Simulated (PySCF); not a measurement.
HO₄S, charge -2, doublet, at a GFN2-xTB geometry of the parent state (a state made from the parent by changing its charge; the spin is typed, not shown lowest) (a gas-phase anion, whose last electron is not bound at this level).

The PySCF input:
```python
from pyscf import gto, scf, dft

mol = gto.Mole()
mol.atom = '''
    O    -0.62050133    1.34233342   -0.06705270
    S    -0.13544151   -0.02776763    0.02131746
    O     0.02178019   -0.49165105    1.39326587
    O    -0.77967893   -0.96380427   -0.87265814
    O     1.43686759    0.08496572   -0.51912808
    H     1.69932377    0.66953173    0.18350485
'''
mol.basis = 'sto-3g'
mol.charge = -2
mol.spin = 1
mol.verbose = 4
mol.build()

mf = dft.ROKS(mol)
mf.xc = 'b3lyp'
mf.kernel()
```

### Question
Give the nuclear repulsion energy at the level B3LYP/STO-3G run with PySCF.

### Answer
277.0372 Eh

### Question
What total energy does B3LYP/STO-3G give?

### Answer
-689.8638 Eh

### Question
What is the computed number of basis functions (B3LYP/STO-3G)?

### Answer
30

The highest occupied level lies at +0.85 Eh, far above zero: only the small basis holds the last electron, and the total energy depends strongly on that basis.

These values belong to the state on which the SCF converged, which isn't shown to be the lowest.
